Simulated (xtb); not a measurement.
Someone meant to run GFN2-xTB with ALPB(water) run with xtb on O3S, charge -1, doublet, at a GFN2-xTB geometry (a state made from the parent by changing its charge; the spin is typed, not shown lowest).

The xtb input:
```
$ xtb mol.xyz --gfn 2 --uhf 1 --alpb water --json

# file mol.xyz
4

O     -0.69438500    -1.24941139    -0.21223180
S     -0.00917055    -0.00457520     0.24346489
O     -0.72815248     1.23702084    -0.16677856
O      1.44087858     0.02154096    -0.10791941

# file .CHRG
0
```

What the program printed (banner, timings and long lists left out):

```
   ID    Z sym.   atoms
    1    8 O      1, 3, 4
    2   16 S      2

           -------------------------------------------------
          |                Calculation Setup                |
           -------------------------------------------------

           -------------------------------------------------
          |                 G F N 2 - x T B                 |
           -------------------------------------------------

      * Solvation model:               ALPB
        Solvent                        water
        Parameter file                 internal GFN2-xTB/ALPB
        Dielectric constant                8.0200E+01
        Reference state                gsolv [1 M gas/solution]
        Free energy shift                  1.0808E-03 Eh       6.7819E-01 kcal/mol
        Temperature                        2.9815E+02 K
        Density                            1.0000E+00 kg/L
        Solvent mass                       1.8000E+01 g/mol
        Interaction kernel             P16
        Born radius scaling (c1)           1.4744E+00
        Born radii integrator          GBOBC
        Born offset                        0.0000E+00 a0       0.0000E+00 AA
        H-bond correction              true
        Ion screening                  false
        Surface tension                    1.0000E-05 Eh       1.5569E+01 dyn/cm
        Grid points                               230 per atom

          ...................................................
          :                      SETUP                      :
          :.................................................:
          :  # basis functions                  22          :
          :  # atomic orbitals                  21          :
          :  # shells                            9          :
          :  # electrons                        24          :
          :  max. iterations                   250          :
          :  Hamiltonian                  GFN2-xTB          :
          :  restarted?                      false          :
          :  GBSA solvation                   true          :
          :  PC potential                    false          :
          :  electronic temp.          300.0000000     K    :
          :  accuracy                    1.0000000          :
          :  -> integral cutoff          0.2500000E+02      :
          :  -> integral neglect         0.1000000E-07      :
          :  -> SCF convergence          0.1000000E-05 Eh   :
[...]
         :: total energy             -15.368870784997 Eh    ::
[...]
        19                          0.2649470               7.2096
        20                          0.9634138              26.2158
        21                          0.9634141              26.2158
      -------------------------------------------------------------
                  HL-Gap            0.0731502 Eh            1.9905 eV
             Fermi-level           -0.4567595 Eh          -12.4291 eV

     #   Z          covCN         q      C6AA      α(0)
     1   8 O        0.859    -0.562    25.207     6.731
     2  16 S        2.578     1.687    89.071    15.884
     3   8 O        0.859    -0.562    25.207     6.731
     4   8 O        0.859    -0.562    25.208     6.732

 Mol. C6AA /au·bohr⁶  :        592.259836
 Mol. C8AA /au·bohr⁸  :      17630.402257
 Mol. α(0) /au        :         36.078768

Wiberg/Mayer (AO) data.
largest (>0.10) Wiberg bond orders for each atom

 ---------------------------------------------------------------------------
     #   Z sym  total        # sym  WBO       # sym  WBO       # sym  WBO
 ---------------------------------------------------------------------------
     1   8 O    1.894 --     2 S    1.499     3 O    0.197     4 O    0.197
     2  16 S    4.497 --     3 O    1.499     1 O    1.499     4 O    1.499
     3   8 O    1.894 --     2 S    1.499     1 O    0.197     4 O    0.197
     4   8 O    1.894 --     2 S    1.499     3 O    0.197     1 O    0.197
 ---------------------------------------------------------------------------

Topologies differ in total number of bonds
Writing topology from bond orders to xtbtopo.mol

molecular dipole:
                 x           y           z       tot (Debye)
 q only:       -0.049      -0.024       1.293
   full:       -0.057      -0.029       1.522       3.872
molecular quadrupole (traceless):
                xx          xy          yy          xz          yz          zz
 q only:       -3.191       0.007      -3.201      -0.361      -0.180       6.391
  q+dip:       -3.823       0.008      -3.835      -0.433      -0.216       7.657
   full:       -4.177       0.009      -4.191      -0.473      -0.236       8.368

           -------------------------------------------------
          | TOTAL ENERGY              -15.368870784997 Eh   |
          | GRADIENT NORM               0.136255985154 Eh/α |
          | HOMO-LUMO GAP               1.990517184701 eV   |
           -------------------------------------------------

normal termination of xtb
```

Task: Diagnose this run.

Result: A .CHRG file left from another job sets the charge, as no --chrg was typed. The run ends without an error, but with the wrong result: -15.36887 Eh against -15.75743 Eh for the correct input (243.8 kcal/mol). Signs: gap 1.99 eV in place of 7.70 eV; gradient norm 0.136 Eh/bohr in place of 0.013 Eh/bohr. Mend: delete the file or type --chrg.
```diff
-$ xtb mol.xyz --gfn 2 --uhf 1 --alpb water --json
+$ xtb mol.xyz --gfn 2 --chrg -1 --uhf 1 --alpb water --json
-# file .CHRG
-0
-
```
